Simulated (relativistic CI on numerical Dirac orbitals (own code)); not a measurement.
**Es48+: computed level list**

Computed by Dirac-Coulomb-Breit CI, separate exchange-only KLI orbitals for each configuration, model QED (radiative potential, 1s self-energy scaled to tabulated hydrogen-like ionisation energies), unscaled Slater integrals (own radial code, finite nucleus).

CI space (outside the closed core [Ar] 3d10): 4s²4p⁶4d¹⁰4f⁵, 4s²4p⁶4d⁹4f⁶, 4s²4p⁶4d¹⁰4f⁴5s, 4s²4p⁵4d¹⁰4f⁶, 4s²4p⁶4d¹⁰4f⁴5p, 4s²4p⁶4d¹⁰4f³5s², 4s4p⁶4d¹⁰4f⁶, 4s²4p⁶4d¹⁰4f³5s5p, 4s²4p⁶4d¹⁰4f⁴5d, 4s²4p⁶4d¹⁰4f³5p², 4s²4p⁶4d¹⁰4f³5s5d, 4p⁶4d¹⁰4f⁷, 4s²4p⁵4d¹⁰4f⁴5s². Levels of other configurations are missing.

The lowest level is 4s²4p⁶4d¹⁰4f⁵ ⁴G°5/2, with 35 % of that term; Hund's rules for 4s²4p⁶4d¹⁰4f⁵ give ⁶H° with J = 5/2, of which the calculation keeps J, while another term leads.

```
No.  Configuration  Term     J   E (eV)   %  jj configuration (%)
  1  4s²4p⁶4d¹⁰4f⁵   ⁴G°   5/2   0.0000  35          4f5/2^5 (95)
  2  4s²4p⁶4d¹⁰4f⁵   ⁶H°   7/2  16.6529  43    4f5/2^4 4f7/2 (95)
  3  4s²4p⁶4d¹⁰4f⁵   ⁶H°   5/2  18.2531  32    4f5/2^4 4f7/2 (92)
  4  4s²4p⁶4d¹⁰4f⁵   ⁴F°   3/2  19.1885  37    4f5/2^4 4f7/2 (96)
  5  4s²4p⁶4d¹⁰4f⁵   ⁶F°   1/2  21.1256  40    4f5/2^4 4f7/2 (92)
  6  4s²4p⁶4d¹⁰4f⁵   ²L°  15/2  22.1842  28    4f5/2^4 4f7/2 (97)
  7  4s²4p⁶4d¹⁰4f⁵   ⁶H°   9/2  22.7413  27    4f5/2^4 4f7/2 (87)
  8  4s²4p⁶4d¹⁰4f⁵   ⁴I°  11/2  24.4445  22    4f5/2^4 4f7/2 (91)
  9  4s²4p⁶4d¹⁰4f⁵   ⁴L°  13/2  25.1356  21    4f5/2^4 4f7/2 (90)
 10  4s²4p⁶4d¹⁰4f⁵   ⁶F°   7/2  26.4298  21    4f5/2^4 4f7/2 (78)
 11  4s²4p⁶4d¹⁰4f⁵   ⁴G°   9/2  29.3672  17    4f5/2^4 4f7/2 (80)
 12  4s²4p⁶4d¹⁰4f⁵   ⁴P°   5/2  31.8483  19    4f5/2^4 4f7/2 (81)
 13  4s²4p⁶4d¹⁰4f⁵   ⁴G°  11/2  32.8880  26    4f5/2^4 4f7/2 (78)
 14  4s²4p⁶4d¹⁰4f⁵   ⁴P°   3/2  34.7507  27    4f5/2^4 4f7/2 (90)
 15  4s²4p⁶4d¹⁰4f⁵   ⁶H°   9/2  37.7438  30  4f5/2^3 4f7/2^2 (88)
 16  4s²4p⁶4d¹⁰4f⁵   ⁶F°   5/2  38.5273  32  4f5/2^3 4f7/2^2 (93)
 17  4s²4p⁶4d¹⁰4f⁵   ⁴M°  15/2  39.4280  35  4f5/2^3 4f7/2^2 (96)
 18  4s²4p⁶4d¹⁰4f⁵   ⁴F°   3/2  39.9158  48  4f5/2^3 4f7/2^2 (95)
 19  4s²4p⁶4d¹⁰4f⁵   ⁶H°  11/2  39.9330  40  4f5/2^3 4f7/2^2 (85)
 20  4s²4p⁶4d¹⁰4f⁵   ⁴L°  13/2  40.7065  33  4f5/2^3 4f7/2^2 (89)
 21  4s²4p⁶4d¹⁰4f⁵   ²P°   1/2  40.7186  53  4f5/2^3 4f7/2^2 (91)
 22  4s²4p⁶4d¹⁰4f⁵   ²G°   7/2  40.7689  24  4f5/2^3 4f7/2^2 (81)
 23  4s²4p⁶4d¹⁰4f⁵   ⁴M°  17/2  41.5359  53  4f5/2^3 4f7/2^2 (99)
 24  4s²4p⁶4d¹⁰4f⁵   ⁴G°   7/2  43.3605  37  4f5/2^3 4f7/2^2 (88)
 25  4s²4p⁶4d¹⁰4f⁵   ²D°   5/2  43.8892  19  4f5/2^3 4f7/2^2 (79)
 26  4s²4p⁶4d¹⁰4f⁵   ⁶F°   9/2  44.3395  29  4f5/2^3 4f7/2^2 (80)
 27  4s²4p⁶4d¹⁰4f⁵   ⁴L°  15/2  44.8635  49  4f5/2^3 4f7/2^2 (96)
 28  4s²4p⁶4d¹⁰4f⁵   ²N°  19/2  45.1208  36  4f5/2^3 4f7/2^2 (95)
 29  4s²4p⁶4d¹⁰4f⁵   ⁴D°   7/2  45.1339  28    4f5/2^4 4f7/2 (64)
 30  4s²4p⁶4d¹⁰4f⁵   ⁴H°   9/2  45.2863  32  4f5/2^3 4f7/2^2 (91)
 31  4s²4p⁶4d¹⁰4f⁵   ²N°  21/2  45.3724  46  4f5/2^3 4f7/2^2 (98)
 32  4s²4p⁶4d¹⁰4f⁵   ⁴P°   3/2  45.8155  37  4f5/2^3 4f7/2^2 (91)
 33  4s²4p⁶4d¹⁰4f⁵   ²M°  17/2  46.0527  50  4f5/2^3 4f7/2^2 (98)
 34  4s²4p⁶4d¹⁰4f⁵   ⁴I°  11/2  46.1652  24  4f5/2^3 4f7/2^2 (93)
 35  4s²4p⁶4d¹⁰4f⁵   ⁴K°  13/2  46.4042  41  4f5/2^3 4f7/2^2 (95)
 36  4s²4p⁶4d¹⁰4f⁵   ²K°  13/2  46.9402  32  4f5/2^3 4f7/2^2 (96)
 37  4s²4p⁶4d¹⁰4f⁵   ⁴F°   9/2  48.2468  24  4f5/2^3 4f7/2^2 (92)
 38  4s²4p⁶4d¹⁰4f⁵   ⁶F°  11/2  48.3376  27  4f5/2^3 4f7/2^2 (71)
 39  4s²4p⁶4d¹⁰4f⁵   ⁴G°   5/2  48.3492  39  4f5/2^3 4f7/2^2 (90)
 40  4s²4p⁶4d¹⁰4f⁵   ²K°  15/2  49.9942  39  4f5/2^3 4f7/2^2 (94)
 41  4s²4p⁶4d¹⁰4f⁵   ⁴D°   7/2  50.4949  25  4f5/2^3 4f7/2^2 (81)
 42  4s²4p⁶4d¹⁰4f⁵   ⁴G°   5/2  50.7704  39  4f5/2^3 4f7/2^2 (92)
 43  4s²4p⁶4d¹⁰4f⁵   ²H°  11/2  51.4342  40  4f5/2^3 4f7/2^2 (92)
 44  4s²4p⁶4d¹⁰4f⁵   ²D°   3/2  52.1142  27  4f5/2^3 4f7/2^2 (94)
 45  4s²4p⁶4d¹⁰4f⁵   ⁴H°   7/2  52.1503  30  4f5/2^3 4f7/2^2 (90)
 46  4s²4p⁶4d¹⁰4f⁵   ⁴F°   9/2  53.1747  24  4f5/2^3 4f7/2^2 (84)
 47  4s²4p⁶4d¹⁰4f⁵   ²H°  11/2  53.1761  32  4f5/2^3 4f7/2^2 (90)
 48  4s²4p⁶4d¹⁰4f⁵   ²D°   5/2  53.6606  35  4f5/2^3 4f7/2^2 (94)
 49  4s²4p⁶4d¹⁰4f⁵   ⁴G°   7/2  53.8725  30  4f5/2^3 4f7/2^2 (85)
 50  4s²4p⁶4d¹⁰4f⁵   ²I°  13/2  54.1989  30  4f5/2^3 4f7/2^2 (92)
 51  4s²4p⁶4d¹⁰4f⁵   ⁴P°   1/2  57.5003  52  4f5/2^3 4f7/2^2 (94)
 52  4s²4p⁶4d¹⁰4f⁵   ⁴D°   3/2  57.5011  34  4f5/2^3 4f7/2^2 (77)
 53  4s²4p⁶4d¹⁰4f⁵   ⁴G°   9/2  58.1273  21  4f5/2^3 4f7/2^2 (79)
 54  4s²4p⁶4d¹⁰4f⁵   ⁶H°  13/2  58.1351  29  4f5/2^3 4f7/2^2 (49)
 55  4s²4p⁶4d¹⁰4f⁵   ⁶P°   7/2  58.8714  35  4f5/2^3 4f7/2^2 (67)
 56  4s²4p⁶4d¹⁰4f⁵   ⁴I°  11/2  58.9483  27  4f5/2^2 4f7/2^3 (69)
 57  4s²4p⁶4d¹⁰4f⁵   ⁶H°  15/2  59.3339  37  4f5/2^2 4f7/2^3 (88)
 58  4s²4p⁶4d¹⁰4f⁵   ⁴K°  17/2  60.5034  51  4f5/2^3 4f7/2^2 (57)
 59  4s²4p⁶4d¹⁰4f⁵   ²K°  13/2  61.9846  21  4f5/2^3 4f7/2^2 (50)
 60  4s²4p⁶4d¹⁰4f⁵   ⁴G°   5/2  62.0516  35  4f5/2^2 4f7/2^3 (91)
 61  4s²4p⁶4d¹⁰4f⁵   ⁴H°  11/2  62.2450  20  4f5/2^3 4f7/2^2 (58)
 62  4s²4p⁶4d¹⁰4f⁵   ⁴H°   7/2  62.3786  31  4f5/2^2 4f7/2^3 (85)
 63  4s²4p⁶4d¹⁰4f⁵   ²G°   9/2  62.4063  29  4f5/2^3 4f7/2^2 (60)
 64  4s²4p⁶4d¹⁰4f⁵   ⁴M°  19/2  63.3865  60  4f5/2^2 4f7/2^3 (97)
 65  4s²4p⁶4d¹⁰4f⁵   ⁴K°  15/2  63.4080  42  4f5/2^2 4f7/2^3 (65)
 66  4s²4p⁶4d¹⁰4f⁵   ⁴G°   9/2  63.7727  25  4f5/2^2 4f7/2^3 (64)
 67  4s²4p⁶4d¹⁰4f⁵   ⁴K°  17/2  63.8480  34  4f5/2^2 4f7/2^3 (67)
 68  4s²4p⁶4d¹⁰4f⁵   ⁴D°   3/2  64.7159  33  4f5/2^2 4f7/2^3 (77)
 69  4s²4p⁶4d¹⁰4f⁵   ⁴M°  21/2  65.0803  52  4f5/2^2 4f7/2^3 (95)
 70  4s²4p⁶4d¹⁰4f⁵   ⁴D°   7/2  65.1206  31  4f5/2^3 4f7/2^2 (49)
```

Energies count from the lowest computed level; ° marks odd parity. Filled j subshells are mostly left out of the jj labels.

The mean weight of the leading LS term, summed over parents, in these 70 levels is 33 %, and that of the leading jj configuration (from the same eigenvectors) 84 %, so jj coupling describes them better and the LS labels are nominal.

At this charge energies of transitions that change n are usually good to better than 1 %, and those within a shell (Δn = 0) to a few per cent.

LS names give the leading component of a level, which can be under half, so a name can repeat, a term be missing and a line seem to break the LS rules.

The calculation behind this needed 12 s (wall time) on one thread (processor not recorded).
